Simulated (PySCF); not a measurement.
C2H9AlFN, neutral, multiplicity 1.

```xyz
14

Al     1.0297     0.6817     0.2804
H      2.0997    -0.1357     1.1367
H      1.3456     1.1865    -1.1992
F      0.0191     1.7036     1.1866
C      0.1469    -1.8364    -0.9712
N     -0.3663    -0.7863    -0.0726
C     -1.6379    -0.1923    -0.5335
H     -0.5900    -2.6434    -1.1174
H      0.3832    -1.3862    -1.9458
H      1.0706    -2.2562    -0.5485
H     -0.5203    -1.1989     0.8517
H     -2.4227    -0.9570    -0.6555
H     -1.4634     0.3017    -1.5004
H     -1.9512     0.5701     0.1909
```
Charge 0, spin multiplicity 1.

The structure is a stationary point at B3LYP-D3(BJ)/def2-SVP. The structure was generated by enumeration; whether it is a known compound was not checked.

All values below come from PySCF with PBE/pcSseg-1. Non-relativistic, no solvent.

Computed absolute GIAO shielding of each atom: isotropic value and principal components (ppm):
```json
[
 {"atom": "Al1", "σ(iso)": "424.9", "σ11": "372.9", "σ22": "421.2", "σ33": "480.6", "span": "107.8"},
 {"atom": "H2", "σ(iso)": "27.1", "σ11": "23.9", "σ22": "25.2", "σ33": "32.1", "span": "8.2"},
 {"atom": "H3", "σ(iso)": "27.3", "σ11": "24.4", "σ22": "25.7", "σ33": "31.7", "span": "7.3"},
 {"atom": "F4", "σ(iso)": "359.3", "σ11": "295.7", "σ22": "384.2", "σ33": "397.9", "span": "102.2"},
 {"atom": "C5", "σ(iso)": "143.8", "σ11": "122.5", "σ22": "125.6", "σ33": "183.4", "span": "60.9"},
 {"atom": "N6", "σ(iso)": "208.7", "σ11": "191.9", "σ22": "199.5", "σ33": "234.6", "span": "42.8"},
 {"atom": "C7", "σ(iso)": "140.8", "σ11": "119.3", "σ22": "124.3", "σ33": "178.7", "span": "59.3"},
 {"atom": "H8", "σ(iso)": "29.0", "σ11": "25.1", "σ22": "26.6", "σ33": "35.2", "span": "10.1"},
 {"atom": "H9", "σ(iso)": "28.9", "σ11": "25.2", "σ22": "27.2", "σ33": "34.2", "span": "9.0"},
 {"atom": "H10", "σ(iso)": "28.4", "σ11": "24.0", "σ22": "26.4", "σ33": "34.6", "span": "10.7"},
 {"atom": "H11", "σ(iso)": "29.7", "σ11": "23.1", "σ22": "27.3", "σ33": "38.6", "span": "15.5"},
 {"atom": "H12", "σ(iso)": "29.0", "σ11": "25.0", "σ22": "26.7", "σ33": "35.2", "span": "10.2"},
 {"atom": "H13", "σ(iso)": "29.0", "σ11": "25.8", "σ22": "26.9", "σ33": "34.3", "span": "8.6"},
 {"atom": "H14", "σ(iso)": "27.7", "σ11": "22.4", "σ22": "27.6", "σ33": "33.1", "span": "10.6"}
]
```
